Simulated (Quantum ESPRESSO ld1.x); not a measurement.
Problem. Species: U IV. Configuration: [Rn] 5f3 (the NIST ground configuration). Method: scalar-relativistic Kohn-Sham, PW91, spin-unpolarised, spherical densities, point nucleus; computed with ld1.x of Quantum ESPRESSO 7.5. Some entries of the table are withheld. Estimate them.

orbital  occ.  eigenvalue (hartree)  <r> (bohr)
1s          2            -4268.1400     0.01363
2s          2             -798.7140     0.05726
2p          6             -663.2327     0.05340
3s          2             -202.2829      0.1478
3p          6             -164.6963      0.1521
3d         10             -132.2065         (1)
4s          2              -52.1697      0.3201
4p          6              -39.8991      0.3449
4d         10              -27.5875      0.3580
4f         14              -14.5374      0.3546
5s          2                   (2)      0.6668
5p          6               -8.4498      0.7512
5d         10                   (3)      0.8833
6s          2               -2.5934       1.464
6p          6               -1.6751         (4)
5f          3               -0.9477       1.412

Solution. 
(1) 3d <r> (bohr): 0.1383
(2) 5s eigenvalue (hartree): -12.2394
(3) 5d eigenvalue (hartree): -4.4719
(4) 6p <r> (bohr): 1.783

Timing: the run behind this took 1.4 s of wall time on one thread (processor not recorded).
